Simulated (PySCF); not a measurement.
## Nuclear quadrupole coupling in tetrahydrofurfuryl alcohol

Compound: tetrahydrofurfuryl alcohol, C5H10O2.
Cartesian coordinates in Å at the PBE0-D3(BJ)/def2-SVP level; atoms count from 1:
```xyz
17
C5H10O2 angstrom
O      2.790    0.472   -0.305
C      1.798   -0.507   -0.353
C      0.599   -0.108    0.487
C     -0.622   -1.020    0.350
C     -1.782   -0.028    0.327
C     -1.151    1.146   -0.403
O      0.182    1.188    0.056
H      2.327    1.309   -0.447
H      2.225   -1.452    0.020
H      1.448   -0.692   -1.392
H      0.921   -0.014    1.540
H     -0.690   -1.758    1.161
H     -0.575   -1.573   -0.604
H     -2.683   -0.416   -0.169
H     -2.056    0.269    1.352
H     -1.628    2.114   -0.184
H     -1.187    0.992   -1.500
```

Field gradients from the PBE0/pcSseg-1 density (PySCF, non-relativistic), principal values in atomic units, ordered |Vxx| ≤ |Vyy| ≤ |Vzz|:

```json
{"atom": "O1", "Vxx": "0.1035", "Vyy": "1.8334", "Vzz": "-1.9369"}
{"atom": "O7", "Vxx": "-0.0223", "Vyy": "-1.9851", "Vzz": "2.0074"}
```

Question: Find the asymmetry η = (Vxx − Vyy)/Vzz and the couplings χ = eQV/h (234.96 MHz × Q in barn × V in au), with Q(17O) = −0.0256 b.

Answer: 
```
atom          environment  nucleus     η  χzz (MHz)  χxx (MHz)  χyy (MHz)
  O1       alcohol oxygen      17O  0.89      11.65      -0.62     -11.03
  O7  cyclic ether oxygen      17O  0.98     -12.07       0.13      11.94
```

At O7 η is above 0.9: Vyy and Vzz are nearly equal in size and opposite in sign, so a small change could swap them and flip the sign of χzz. The tensor is traceless: Vxx + Vyy + Vzz = 0.

Question: What is Vzz at O1 in SI units (1 au = 9.71736 × 10²¹ V/m²)?

Answer: -1.9369 au = -18.822 × 10²¹ V/m².

Question: What couplings would deuterons (Q(2H) = 0.00286 b) have in place of the hydrogens, at this geometry?

Answer: 
```tsv
atom	bonded to	bond length (Å)	Vzz (au)	η	χzz (kHz)
H8	O1	0.967	0.4420	0.15	297
H9	C2	1.103	0.2791	0.05	188
H10	C2	1.112	0.2648	0.06	178
H11	C3	1.105	0.2723	0.04	183
H12	C4	1.099	0.2937	0.01	197
H13	C4	1.103	0.2826	0.01	190
H14	C5	1.100	0.2927	0.01	197
H15	C5	1.102	0.2858	0.01	192
H16	C6	1.101	0.2830	0.05	190
H17	C6	1.108	0.2692	0.05	181
```

One conformer (not necessarily the lowest) at the PBE0-D3(BJ)/def2-SVP geometry, without solvent, vibrations or thermal averaging. The small basis limits the accuracy of the gradients.

The PBE0/pcSseg-1 NMR shielding run behind this (17 atoms in its input) needed 22 s (wall time) on one thread (processor not recorded).
